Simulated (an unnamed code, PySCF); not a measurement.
Singlet and triplet states: SiXY, Y = hydroxy. Isolated molecules, 0 K electronic values unless said otherwise. Strings in code marks are SMILES.

Quantity: adiabatic spin-state energy, in kcal/mol. Coupled cluster starts from unrestricted HF for open shells and from restricted HF for singlets.

Level 1: frozen-core CCSDT(Q)/6-31g // PBE0-D3(BJ)/def2-TZVP (unnamed code)
Level 2: LDA/cc-pVTZ // PBE0-D3(BJ)/def2-TZVP (unnamed code)
Level 3: r2SCAN0/cc-pVTZ // PBE0-D3(BJ)/def2-TZVP (unnamed code)
Level 4: B3LYP/LANL2DZ // PBE0-D3(BJ)/def2-TZVP (PySCF)

```json
[
 {"species": "`O[Si]O`: multiplicity 3 minus multiplicity 1", "level 2": "65.0", "level 3": "54.4", "level 4": "62.0"},
 {"species": "`O[Si][SiH3]`: multiplicity 3 minus multiplicity 1", "level 2": "28.2", "level 3": "19.0", "level 4": "26.6"},
 {"species": "`O[SiH]`: multiplicity 3 minus multiplicity 1", "level 2": "39.0", "level 3": "30.1", "level 4": "35.8"},
 {"species": "`N[Si]O`: multiplicity 3 minus multiplicity 1", "level 2": "60.2", "level 3": "50.6", "level 4": "58.8"},
 {"species": "`[C-]#[N+][Si]O`: multiplicity 3 minus multiplicity 1", "level 2": "55.8", "level 3": "47.4", "level 4": "53.8"},
 {"species": "`B[Si]O`: multiplicity 3 minus multiplicity 1", "level 2": "5.75", "level 3": "1.30", "level 4": "8.69"}
]
```

Question: What does level 1 give for each?

Answer: 
- `O[Si]O`: multiplicity 3 minus multiplicity 1: 62.7
- `O[Si][SiH3]`: multiplicity 3 minus multiplicity 1: 26.6
- `O[SiH]`: multiplicity 3 minus multiplicity 1: 35.6
- `N[Si]O`: multiplicity 3 minus multiplicity 1: 58.3
- `[C-]#[N+][Si]O`: multiplicity 3 minus multiplicity 1: 57.6
- `B[Si]O`: multiplicity 3 minus multiplicity 1: 11.8
